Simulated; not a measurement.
Trial structure: F2H6Si3 (intended: SMILES F[SiH2][Si@@H](F)[SiH3]), torsions set: F1-Si2-Si3-Si5 = 120 deg, Si2-Si3-Si5-H9 = 180 deg.

```xyz
11

F      1.5176    -1.7147     1.9969
Si     1.5782    -0.5439     0.7851
Si    -0.2225    -0.7355    -0.5200
F     -1.1906    -1.9980     0.0383
Si    -1.3768     1.1740    -0.4540
H      1.5954     0.7934     1.3958
H      2.7916    -0.7342    -0.0232
H      0.1977    -1.0096    -1.9021
H     -2.5644     1.0530    -1.3123
H     -0.5296     2.2755    -0.9343
H     -1.7967     1.4400     0.9298
```
Charge 0, spin multiplicity 1.

The numbers are results of PBE0/def2-TZVP, restricted as run, not measurements.

After 8 energy evaluations the energy has fallen by 9.44 kcal/mol and the intended bonds are there. The end point (C1): first-order saddle, 48i cm⁻¹. The set torsions now read 120, 178°. The lowest imaginary mode moves mainly H6, H7, F1.
Followed downhill from there, the structure relaxes by a further 1.65 kcal/mol and now the bonds are those of the previous point (now against before: another conformation, F–Si–Si–F torsions 76° against 1°). The end point (C1): minimum. The set torsions now read 47, 177°.

Final geometry:
Distances (Å): F1–Si2 1.606, Si2–Si3 2.352, Si2–H6 1.487, Si2–H7 1.486, Si3–F4 1.612, Si3–Si5 2.347, Si3–H8 1.492, Si5–H9 1.487, Si5–H10 1.488, Si5–H11 1.485; angles (°): F1–Si2–Si3 110.3, F1–Si2–H6 107.8, F1–Si2–H7 107.8, Si3–Si2–H6 109.1, Si3–Si2–H7 112.3, H6–Si2–H7 109.5, Si2–Si3–F4 110.0, Si2–Si3–Si5 112.9, Si2–Si3–H8 106.9, F4–Si3–Si5 109.7, F4–Si3–H8 107.4, Si5–Si3–H8 109.8, Si3–Si5–H9 110.6, Si3–Si5–H10 107.7, Si3–Si5–H11 110.6, H9–Si5–H10 109.2, H9–Si5–H11 109.5, H10–Si5–H11 109.2.

Bonds are judged by distance (1.2 times the sum of covalent radii, 1.32 for bridging hydrogen, 1.5 where pieces are held stiffly; atoms across a flat four-ring of two O, N, S or halogen bridges, and doubly bridged s-block atoms, are not joined).
